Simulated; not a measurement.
The numbers below are computed, except where a source is named.
Ionisation ladder of francium, from Fr XXIII to Fr XLIV. Each ion is in the ground configuration listed by NIST, and IE = E(next ion) - E(this ion). Code: a radial shooting solver on a logarithmic mesh with Libxc functionals. Model: scalar-relativistic Kohn-Sham, PBE, spin-polarised, spherical densities, finite nucleus; open shells are filled with parallel spins first (spin-orbit coupling, left out, can overturn this in heavy ions); Fermi nuclear charge, rms radius 5.6951 fm.

[
 {"species": "Fr XXIII", "configuration": "[Kr] 4d10 4f14 5s2 5p3", "IE, Delta-SCF (eV)": "616.19", "-e(HOMO) (eV)": "602.09", "HOMO": "5p up", "<r> HOMO (bohr)": "0.760", "IE, NIST (eV)": "620", "kind": "theory", "error (eV)": "-3.8"},
 {"species": "Fr XXIV", "configuration": "[Kr] 4d10 4f14 5s2 5p2", "IE, Delta-SCF (eV)": "645.26", "-e(HOMO) (eV)": "631.16", "HOMO": "5p up", "<r> HOMO (bohr)": "0.753", "IE, NIST (eV)": "690", "kind": "theory", "error (eV)": "-44.7"},
 {"species": "Fr XXV", "configuration": "[Kr] 4d10 4f14 5s2 5p1", "IE, Delta-SCF (eV)": "674.35", "-e(HOMO) (eV)": "660.25", "HOMO": "5p up", "<r> HOMO (bohr)": "0.747", "IE, NIST (eV)": "720", "kind": "theory", "error (eV)": "-45.7"},
 {"species": "Fr XXVI", "configuration": "[Kr] 4d10 4f14 5s2", "IE, Delta-SCF (eV)": "798.87", "-e(HOMO) (eV)": "783.44", "HOMO": "5s", "<r> HOMO (bohr)": "0.686", "IE, NIST (eV)": "810", "kind": "theory", "error (eV)": "-11.1"},
 {"species": "Fr XXVII", "configuration": "[Kr] 4d10 4f14 5s1", "IE, Delta-SCF (eV)": "833.45", "-e(HOMO) (eV)": "817.87", "HOMO": "5s up", "<r> HOMO (bohr)": "0.681", "IE, NIST (eV)": "850", "kind": "theory", "error (eV)": "-16.5"},
 {"species": "Fr XXVIII", "configuration": "[Kr] 4d10 4f14", "IE, Delta-SCF (eV)": "963.92", "-e(HOMO) (eV)": "936.72", "HOMO": "4f", "<r> HOMO (bohr)": "0.378", "IE, NIST (eV)": "910", "kind": "theory", "error (eV)": "+53.9"},
 {"species": "Fr XXIX", "configuration": "[Kr] 4d10 4f13", "IE, Delta-SCF (eV)": "1019.5", "-e(HOMO) (eV)": "991.79", "HOMO": "4f down", "<r> HOMO (bohr)": "0.373", "IE, NIST (eV)": "980", "kind": "theory", "error (eV)": "+39.5"},
 {"species": "Fr XXX", "configuration": "[Kr] 4d10 4f12", "IE, Delta-SCF (eV)": "1076.1", "-e(HOMO) (eV)": "1047.9", "HOMO": "4f down", "<r> HOMO (bohr)": "0.368", "IE, NIST (eV)": "1040", "kind": "theory", "error (eV)": "+36.1"},
 {"species": "Fr XXXI", "configuration": "[Kr] 4d10 4f11", "IE, Delta-SCF (eV)": "1133.8", "-e(HOMO) (eV)": "1105.1", "HOMO": "4f down", "<r> HOMO (bohr)": "0.364", "IE, NIST (eV)": "1110", "kind": "theory", "error (eV)": "+23.8"},
 {"species": "Fr XXXII", "configuration": "[Kr] 4d10 4f10", "IE, Delta-SCF (eV)": "1192.5", "-e(HOMO) (eV)": "1163.3", "HOMO": "4f down", "<r> HOMO (bohr)": "0.360", "IE, NIST (eV)": "1180", "kind": "theory", "error (eV)": "+12.5"},
 {"species": "Fr XXXIII", "configuration": "[Kr] 4d10 4f9", "IE, Delta-SCF (eV)": "1252.1", "-e(HOMO) (eV)": "1222.5", "HOMO": "4f down", "<r> HOMO (bohr)": "0.356", "IE, NIST (eV)": "1250", "kind": "theory", "error (eV)": "+2.1"},
 {"species": "Fr XXXIV", "configuration": "[Kr] 4d10 4f8", "IE, Delta-SCF (eV)": "1312.7", "-e(HOMO) (eV)": "1282.7", "HOMO": "4f down", "<r> HOMO (bohr)": "0.352", "IE, NIST (eV)": "1320", "kind": "theory", "error (eV)": "-7.3"},
 {"species": "Fr XXXV", "configuration": "[Kr] 4d10 4f7", "IE, Delta-SCF (eV)": "1389.6", "-e(HOMO) (eV)": "1358.5", "HOMO": "4f up", "<r> HOMO (bohr)": "0.346", "IE, NIST (eV)": "1380", "kind": "theory", "error (eV)": "+9.6"},
 {"species": "Fr XXXVI", "configuration": "[Kr] 4d10 4f6", "IE, Delta-SCF (eV)": "1453.1", "-e(HOMO) (eV)": "1421.6", "HOMO": "4f up", "<r> HOMO (bohr)": "0.343", "IE, NIST (eV)": "1460", "kind": "theory", "error (eV)": "-6.9"},
 {"species": "Fr XXXVII", "configuration": "[Kr] 4d10 4f5", "IE, Delta-SCF (eV)": "1517.7", "-e(HOMO) (eV)": "1485.7", "HOMO": "4f up", "<r> HOMO (bohr)": "0.339", "IE, NIST (eV)": "1530", "kind": "theory", "error (eV)": "-12.3"},
 {"species": "Fr XXXVIII", "configuration": "[Kr] 4d10 4f4", "IE, Delta-SCF (eV)": "1583.1", "-e(HOMO) (eV)": "1550.7", "HOMO": "4f up", "<r> HOMO (bohr)": "0.336", "IE, NIST (eV)": "1600", "kind": "theory", "error (eV)": "-16.9"},
 {"species": "Fr XXXIX", "configuration": "[Kr] 4d10 4f3", "IE, Delta-SCF (eV)": "1649.5", "-e(HOMO) (eV)": "1616.7", "HOMO": "4f up", "<r> HOMO (bohr)": "0.332", "IE, NIST (eV)": "1670", "kind": "theory", "error (eV)": "-20.5"},
 {"species": "Fr XL", "configuration": "[Kr] 4d10 4f2", "IE, Delta-SCF (eV)": "1716.9", "-e(HOMO) (eV)": "1683.6", "HOMO": "4f up", "<r> HOMO (bohr)": "0.329", "IE, NIST (eV)": "1740", "kind": "theory", "error (eV)": "-23.1"},
 {"species": "Fr XLI", "configuration": "[Kr] 4d10 4f1", "IE, Delta-SCF (eV)": "1785.0", "-e(HOMO) (eV)": "1751.3", "HOMO": "4f up", "<r> HOMO (bohr)": "0.326", "IE, NIST (eV)": "1810", "kind": "theory", "error (eV)": "-25.0"},
 {"species": "Fr XLII", "configuration": "[Kr] 4d10", "IE, Delta-SCF (eV)": "2137.5", "-e(HOMO) (eV)": "2106.9", "HOMO": "4d", "<r> HOMO (bohr)": "0.346", "IE, NIST (eV)": "2119", "kind": "theory", "error (eV)": "+18.5"},
 {"species": "Fr XLIII", "configuration": "[Kr] 4d9", "IE, Delta-SCF (eV)": "2201.9", "-e(HOMO) (eV)": "2171.2", "HOMO": "4d down", "<r> HOMO (bohr)": "0.344", "IE, NIST (eV)": "2182", "kind": "theory", "error (eV)": "+19.9"},
 {"species": "Fr XLIV", "configuration": "[Kr] 4d8", "IE, Delta-SCF (eV)": "2266.8", "-e(HOMO) (eV)": "2235.8", "HOMO": "4d down", "<r> HOMO (bohr)": "0.342", "IE, NIST (eV)": "2247", "kind": "theory", "error (eV)": "+19.8"}
]

Reference values: NIST Atomic Spectra Database (exp. = measured, semi-emp. = semi-empirical, theory = theoretical value adopted there). The ionisation energy per charge of the ion left behind rises most, in proportion, at Fr XLII ([Kr] 4d10), from 43.537 to 50.892 eV. Open shells are spherical and high-spin; term and fine-structure splittings are not resolved. Spin-orbit splitting is averaged out at the scalar-relativistic level.

Cost: 23 timed runs behind this took 0.2 to 0.28 s of wall time each (median 0.22 s), on one thread (processor not recorded).
